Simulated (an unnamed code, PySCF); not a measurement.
Gas-phase reaction R1 + R2 → P1, each structure at its B3LYP-D3(BJ)/def2-SVP stationary point, reached from a drawn start (curvature not checked).
R1: Cl3Sb (SMILES [Cl][Sb]([Cl])[Cl]), charge 0, multiplicity 1.
R2, H6OSi2 (SMILES [SiH3]O[SiH3]) (charge 0, multiplicity 1, Z-matrix in Å and degrees):
```
O
Si 1 1.6579
Si 1 1.6579 2 149.44
H 2 1.4874 1 108.54 3 -180.00
H 3 1.4874 1 108.54 2 -180.00
H 2 1.4923 4 109.42 1 -120.43
H 3 1.4923 5 109.42 1 -120.43
H 3 1.4923 5 109.42 7 -119.14
H 2 1.4923 4 109.42 6 -119.14
```
P1, Cl3H6OSbSi2 (SMILES [Cl][Sb]([Cl])[Cl].[SiH3]O[SiH3]) (charge 0, multiplicity 1):
```csv
atom,x (Å),y (Å),z (Å)
O,-0.0199,-0.3576,0.5148
Si,1.4245,-0.0516,1.3290
H,1.5233,1.3762,1.7271
H,2.5164,-0.4161,0.3879
H,1.4923,-0.9183,2.5380
Si,-1.6251,-0.1504,1.0131
H,-2.4154,-1.3226,0.5673
H,-2.1656,1.1184,0.4684
H,-1.6104,-0.0888,2.5050
Sb,0.5798,-0.4658,-2.2749
Cl,1.0324,-0.2728,-4.6221
Cl,1.0735,1.8140,-1.7150
Cl,-1.8060,-0.2645,-2.4386
```

P less R. No zero-point or thermal terms; no spin–orbit coupling. One arrangement of each flexible species, with no search for the lowest. No counterpoise correction.

Programs: unnamed code (Gaussian basis) for Hartree–Fock, density functionals and correlated methods; PySCF for the D3/D4 terms. No computed number here is a measurement. Elements past Kr take the def2 small-core potentials, without spin–orbit coupling.

Task: Give the reaction energy at the level PBE0-D3(BJ)/def2-TZVPPD.

Result: -6.5 kcal/mol

Task: What reaction energy does r2SCAN-D3(BJ)/def2-TZVPPD give?

Result: -6.0 kcal/mol

Task: Estimate the reaction energy that B3LYP-D4/def2-TZVPPD returns for this input.

Result: -6.9 kcal/mol

The unnamed code is an electronic-structure program.
